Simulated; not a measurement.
Pr2+, 57 electrons, occupied as [Kr] 4d10 4f3 5s2 5p5.75 6p0.25 (fractional occupations, a model configuration).

Calculated with a radial shooting solver on a logarithmic mesh with Libxc functionals: scalar-relativistic Kohn-Sham, LDA (Slater exchange, Perdew-Wang correlation), spin-polarised, spherical densities, finite nucleus; open shells are filled with parallel spins first (spin-orbit coupling, left out, can overturn this in heavy ions); Fermi nuclear charge, rms radius 4.8919 fm.

Energy parts (hartree):
total: -9229.3506
kinetic: 9798.9228
electron-nucleus: -22368.0992
Hartree: 3548.5283
exchange-correlation: -208.7026

Orbitals (lengths in bohr, moments of r in powers of bohr):
orbital  occ.  eigenvalue (hartree)      <r^2>
1s up       1             -1535.537  0.0007908
1s down     1             -1535.536  0.0007908
2s up       1             -247.5075    0.01255
2s down     1             -247.5064    0.01255
2p up       3             -221.6463    0.01001
2p down     3             -221.6452    0.01001
3s up       1             -53.79055    0.08499
3s down     1             -53.76154    0.08494
3p up       3             -45.59626    0.08496
3p down     3             -45.56744    0.08489
3d up       5             -34.05370    0.07228
3d down     5             -34.03089    0.07219
4s up       1             -11.12040     0.4382
4s down     1             -11.04349     0.4380
4p up       3              -8.44181     0.4958
4p down     3              -8.36432     0.4955
4d up       5              -4.60897     0.6157
4d down     5              -4.53100     0.6158
4f up       3              -0.59876      1.659
4f down     0              -0.52930      1.803
5s up       1              -1.98422      2.510
5s down     1              -1.92776      2.547
5p up       3              -1.32656      3.402
5p down  2.75              -1.28024      3.475
5d up       0              -0.54836      7.646
5d down     0              -0.52122      7.940
5f up       0              -0.17523      46.06
5f down     0              -0.16598      50.85
6s up       0              -0.52423      14.98
6s down     0              -0.50467      15.31
6p up    0.25              -0.38549      21.89
6p down     0              -0.36835      22.71
7p up       0              -0.18028      79.37
7p down     0              -0.17531      82.98

The highest occupied level is 6p up at -10.490 eV. The configuration is held as typed, so some empty levels lie below it. Summed over all electrons, <r^2> = 46.76 bohr^2, which gives a Langevin (diamagnetic) susceptibility term of -37 x 10^-6 cm^3/mol. The spin density at the nucleus is -0.643 e/bohr^3 (1s -0.078, 2s -0.247, 3s -3.637, 4s -0.564, 5s 3.882). Spin moment in Bohr magnetons: 3.5. The electron density at the nucleus is 4.318e+05 e/bohr^3 (large components only).

Cost: the run behind this needed 0.38 s on one thread (processor not recorded).
